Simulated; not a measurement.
Results of a calculation; reference values are marked as such.
Ts25+, 92 electrons, occupied as [Hg] 5f(5/2: 5, 7/2: 6) 6p(1/2: 1, 3/2: 0) (not the ground configuration). Level of theory: Dirac Kohn-Sham, BLYP, spin-unpolarised, spherical densities, finite nucleus; Fermi nuclear charge, rms radius 6.13 fm (estimated from 0.836 A^(1/3) + 0.57 fm) (a radial shooting solver on a logarithmic mesh with Libxc functionals).

Unscreened Slater integrals over Kohn-Sham orbitals (cm^-1). Large and small components are both included. Empty in this configuration: 6p3/2.

| integral | value |
|---|---|
| F0(6p1/2,6p1/2) | 250500 |
| F0(6p1/2,5f7/2) | 279330 |
| G4(6p1/2,5f7/2) | 57816 |
| F0(6p1/2,5f5/2) | 280760 |
| G2(6p1/2,5f5/2) | 69267 |
| F0(6p1/2,6s1/2) | 254160 |
| G1(6p1/2,6s1/2) | 177120 |
| F0(6p1/2,6p3/2) | 229580 |
| G2(6p1/2,6p3/2) | 101590 |
| F0(5f7/2,5f7/2) | 336000 |
| F2(5f7/2,5f7/2) | 174200 |
| F4(5f7/2,5f7/2) | 118210 |
| F6(5f7/2,5f7/2) | 88860 |
| F0(5f7/2,5f5/2) | 338970 |
| F2(5f7/2,5f5/2) | 175480 |
| F4(5f7/2,5f5/2) | 119030 |
| G2(5f7/2,5f5/2) | 174710 |
| G4(5f7/2,5f5/2) | 118590 |
| G6(5f7/2,5f5/2) | 89137 |
| F0(5f7/2,6s1/2) | 285100 |
| G3(5f7/2,6s1/2) | 69973 |
| F0(5f7/2,6p3/2) | 249370 |
| F2(5f7/2,6p3/2) | 102700 |
| G2(5f7/2,6p3/2) | 37545 |
| G4(5f7/2,6p3/2) | 33328 |
| F0(5f5/2,5f5/2) | 342040 |
| F2(5f5/2,5f5/2) | 176960 |
| F4(5f5/2,5f5/2) | 120030 |
| F0(5f5/2,6s1/2) | 286630 |
| G3(5f5/2,6s1/2) | 67236 |
| F0(5f5/2,6p3/2) | 250400 |
| F2(5f5/2,6p3/2) | 101530 |
| G2(5f5/2,6p3/2) | 35754 |
| G4(5f5/2,6p3/2) | 32028 |
| F0(6s1/2,6s1/2) | 258060 |
| F0(6s1/2,6p3/2) | 232090 |
| G1(6s1/2,6p3/2) | 121670 |
| F0(6p3/2,6p3/2) | 214990 |
| F2(6p3/2,6p3/2) | 117610 |

Run time: the run behind this took 0.24 s of wall time on one thread (processor not recorded).
